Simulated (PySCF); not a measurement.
The calculation used PBE0/pcSseg-1 in PySCF (dipole) on a GFN2-xTB geometry, gas phase. One conformer each; commonest isotopes, rigid rotors.

Species:
1. `[CH2:1]=[CH:2][CH2:3][C:4]1=[CH:5][C@H:6]([CH3:7])[SiH2:8][CH2:9][O:10]1` with C1–C2–C3–C4 119°, C2–C3–C4–C5 -109°, C4–C5–C6–C7 140°, C5–C6–Si8–C9 -36°, C6–Si8–C9–O10 54°, Si8–C9–O10–C4 -48°
2. `[CH2:1]=[C:2]([F:3])[C@@H:4]1[CH2:5][C@H:6]2[CH2:7][CH2:8][C@@H:9]1[CH2:10]2` with C1–C2–C4–C5 -127°
3. `[CH2:1]=[CH:2][N:3]([SiH3:4])[C@H:5]([CH3:6])[C:7](=[CH2:8])[CH3:9]` with C1–C2–N3–Si4 7°, C2–N3–C5–C6 70°, N3–C5–C7–C8 118°
4. `[CH3:1][S:2][c:3]1[cH:4][n:5][n:6][c:7]([C:8]#[N:9])[c:10]1[CH3:11]` with C1–S2–C3–C4 0°
5. `[CH2:1]=[CH:2][CH2:3][C:4](=[O:5])/[CH:6]=[CH:7]/[SiH:8]([CH3:9])[CH3:10]` with C1–C2–C3–C4 -110°, C2–C3–C4–O5 -107°, C3–C4–C6–C7 -179°, C6–C7–Si8–C9 131°

Rotational constants (MHz) and dipole components (D):

```tsv
set	A	B	C	μa	μb	μc
P	2034	677.1	553.1	0.94	0.11	0.64
Q	2045	658.0	500.9	7.20	1.85	0.00
R	2774	994.9	934.5	1.00	0.99	0.48
S	1865	470.2	419.5	0.89	2.02	1.16
T	1805	953.2	912.0	0.92	0.76	0.45
```

Problem. Which set belongs to which species?

Solution. P = 1, Q = 4, R = 2, S = 5, T = 3.

- 1 (set P): mass 154.1 u, 10 heavy atoms, longest extent 8.3 Å, C1, asymmetric top, Ia, Ib, Ic = 248.5, 746.3, 913.6 u·Å².
- 2 (set R): mass 140.1 u, 10 heavy atoms, longest extent 7.4 Å, C1, near-prolate asymmetric top, Ia, Ib, Ic = 182.2, 508.0, 540.8 u·Å².
- 3 (set T): mass 141.1 u, 9 heavy atoms, longest extent 7.0 Å, C1, near-prolate asymmetric top, Ia, Ib, Ic = 280.0, 530.2, 554.2 u·Å².
- 4 (set Q): mass 165.0 u, 11 heavy atoms, longest extent 8.4 Å, Cs, asymmetric top, Ia, Ib, Ic = 247.2, 768.0, 1008.9 u·Å².
- 5 (set S): mass 154.1 u, 10 heavy atoms, longest extent 8.8 Å, C1, near-prolate asymmetric top, Ia, Ib, Ic = 271.0, 1074.9, 1204.7 u·Å².

Each constant is 505379 MHz·u·Å² over a principal moment. Point groups hold within 0.08 Å; constants that symmetry makes equal can differ a little in the computed geometry, and forbidden dipole components can keep a residue. No structure here is proved a minimum.

Cost: 5 timed runs behind this (PBE0/pcSseg-1 NMR shielding; inputs of 18 to 24 atoms) took 59 s to 3.4 min of wall time each (median 97 s), on one thread of various Arm Neoverse and Intel Xeon processors (where recorded). Some hosts were shared with other jobs.
